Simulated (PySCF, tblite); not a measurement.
C₃H₁₄ClNSi₃.
Atom-mapped SMILES: `[CH3:1][CH2:2][Si@H:3]([Cl:4])[SiH2:5][SiH2:6][NH:7][CH3:8]` (hydrogens: H9, H10, H11 on C1; H12, H13 on C2; H14 on Si3; H15, H16 on Si5; H17, H18 on Si6; H19 on N7; H20, H21, H22 on C8)

The geometry is computed with GFN2-xTB (gas phase).

(1) What internal coordinates does the optimisation give?

Answers

(1) 
| bond | length (Å) |
| --- | --- |
| C1–C2 | 1.524 |
| C2–Si3 | 1.910 |
| Si3–Cl4 | 2.053 |
| Si3–Si5 | 2.323 |
| Si5–Si6 | 2.331 |
| Si6–N7 | 1.726 |
| N7–C8 | 1.442 |
| C1–H9, C1–H10, C1–H11 | 1.088 |
| C2–H12 | 1.093 |
| C2–H13 | 1.093 |
| Si3–H14 | 1.471 |
| Si5–H15 | 1.479 |
| Si5–H16 | 1.479 |
| Si6–H17 | 1.469 |
| Si6–H18 | 1.465 |
| N7–H19 | 1.009 |
| C8–H20, C8–H21, C8–H22 | 1.092 |

Bonds in one row agree within 0.01 Å and their mean is given. A selection of angles:
| angle | degrees |
| --- | --- |
| C1–C2–Si3 | 112.3 |
| C2–Si3–Cl4 | 106.2 |
| C2–Si3–Si5 | 113.2 |
| Cl4–Si3–Si5 | 109.1 |
| Si3–Si5–Si6 | 117.2 |
| Si5–Si6–N7 | 115.5 |
| Si6–N7–C8 | 121.9 |
| H19–N7–Si6 | 117.8 |
| H19–N7–C8 | 111.3 |

Dihedral angles: C1–C2–Si3–Cl4 -179° (antiperiplanar); C2–Si3–Si5–Si6 140° (anticlinal); Si3–Si5–Si6–N7 152° (antiperiplanar); Si5–Si6–N7–C8 -58° (synclinal).

N7 (silicon-bound nitrogen) has angles 121.9°, 117.8° and 111.3°, sum 351.0°, 0.23 Å off the plane of its three neighbours. Si3 (chlorine-bound silicon) is distorted tetrahedral (angles from 104.1° to 116.4°). Si6 (SiH2 silicon) is distorted tetrahedral (angles from 102.2° to 115.5°). Si5 (SiH2 silicon) is distorted tetrahedral (angles from 101.3° to 117.2°). Of the pairs four or more bonds apart, Si5···H10 is among the closest relative to their van der Waals radii: 3.36 Å, 102 % of the sum of Bondi's values.

Point group: C1 (no symmetry element, even within 0.4 Å). Its lowest GFN2-xTB frequency is 7i cm⁻¹, too small to tell a flat minimum from a shallow saddle. One conformer, not necessarily the lowest. 3 starts were optimised and ended at 0.00, 0.35 and 0.87 kcal/mol (GFN2-xTB); the lowest of these is shown.

One of the runs behind this, the PBE0/pcSseg-1 NMR shielding run (22 atoms in its input), took 82 s of wall time on one thread (processor not recorded).
